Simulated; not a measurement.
Ionisation ladder of plutonium, from Pu61+ to Pu73+. Each ion is in the ground configuration listed by NIST, and IE = E(next ion) - E(this ion). All-electron calculation, Dirac Kohn-Sham, PBEsol, spin-unpolarised, spherical densities, finite nucleus; open shells fill j = l - 1/2 first; Fermi nuclear charge, rms radius 5.8948 fm. Program: a radial shooting solver on a logarithmic mesh with Libxc functionals.

| species | configuration | E (hartree) | IE, Delta-SCF (eV) | -e(HOMO) (eV) | HOMO | <r> HOMO (bohr) | IE, NIST (eV) | kind | error (eV) |
|---|---|---|---|---|---|---|---|---|---|
| Pu61+ | [Ar] 3d10 4s2 4p3 | -26541.1027 | 4073.4 | 4034.9 | 4p3/2 | 0.298 | 4068 | theory | +5.4 |
| Pu62+ | [Ar] 3d10 4s2 4p2 | -26391.4083 | 4514.3 | 4472.1 | 4p1/2 | 0.272 | 4496 | theory | +18.3 |
| Pu63+ | [Ar] 3d10 4s2 4p1 | -26225.5116 | 4598.6 | 4556.5 | 4p1/2 | 0.271 | 4585 | theory | +13.6 |
| Pu64+ | [Ar] 3d10 4s2 | -26056.5161 | 4829.6 | 4788.7 | 4s1/2 | 0.276 | 4807 | theory | +22.6 |
| Pu65+ | [Ar] 3d10 4s1 | -25879.0320 | 4911.5 | 4870.5 | 4s1/2 | 0.275 | 4890 | theory | +21.5 |
| Pu66+ | [Ar] 3d10 | -25698.5371 | 7827.8 | 7740.4 | 3d5/2 | 0.132 | 7830 | theory | -2.2 |
| Pu67+ | [Ar] 3d9 | -25410.8706 | 8003.6 | 7915.4 | 3d5/2 | 0.131 | 7990 | theory | +13.6 |
| Pu68+ | [Ar] 3d8 | -25116.7449 | 8180.8 | 8091.9 | 3d5/2 | 0.130 | 8170 | theory | +10.8 |
| Pu69+ | [Ar] 3d7 | -24816.1075 | 8359.4 | 8269.8 | 3d5/2 | 0.130 | 8360 | theory | -0.6 |
| Pu70+ | [Ar] 3d6 | -24508.9068 | 8539.3 | 8449.1 | 3d5/2 | 0.129 | 8540 | theory | -0.7 |
| Pu71+ | [Ar] 3d5 | -24195.0921 | 8720.7 | 8629.8 | 3d5/2 | 0.128 | 8710 | theory | +10.7 |
| Pu72+ | [Ar] 3d4 | -23874.6137 | 9139.4 | 9044.5 | 3d3/2 | 0.123 | 9130 | theory | +9.4 |
| Pu73+ | [Ar] 3d3 | -23538.7454 | 9330.2 | 9234.6 | 3d3/2 | 0.122 | 9310 | theory | +20.2 |

Reference values: NIST Atomic Spectra Database (exp. = measured, semi-emp. = semi-empirical, theory = theoretical value adopted there). The ionisation energy per charge of the ion left behind rises most, in proportion, at Pu66+ ([Ar] 3d10), from 74.417 to 116.83 eV. Spin polarisation and multiplet splitting are left out, so open shells lie too high by an amount that depends on their filling.

Beside tabulated values, note that spin-unpolarised runs miss the spin-polarisation part of the exchange energy of open shells.

Run times: 14 timed runs behind this took 0.07 to 3.7 s of wall time each (median 0.08 s), on one thread (processor not recorded).
